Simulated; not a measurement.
The structure below was handed to an optimiser as a first guess. GeCl(OH), start shape: bent 120.

```xyz
4

Ge     0.5214     0.0000    -0.5989
Cl     2.4322     0.0000     0.5043
O     -1.0795     0.0000     0.3254
H     -1.8741     0.0000    -0.2309
```
Charge 0, spin multiplicity 1.

Calculation: PBE/def2-TZVP, restricted.

After 8 energy evaluations the energy has fallen by 37.29 kJ/mol and the intended bonds are there, in a shape that is bent, 96°. The end point (Cs): minimum.

Final geometry:
```xyz
4

Ge     0.4834     0.0000    -0.8591
Cl     2.1218     0.0000     0.6172
O     -0.8701     0.0000     0.3459
H     -1.7351     0.0000    -0.1041
```

Another start of this set ends 10.93 kJ/mol lower at this level (bent, 99°; that end against this one: another conformation, Cl–Ge–O–H torsions 0° against 180°; Cs). Bonds are judged by distance (1.2 times the sum of covalent radii, 1.32 for bridging hydrogen, 1.5 where pieces are held stiffly; atoms across a flat four-ring of two O, N, S or halogen bridges, and doubly bridged s-block atoms, are not joined).
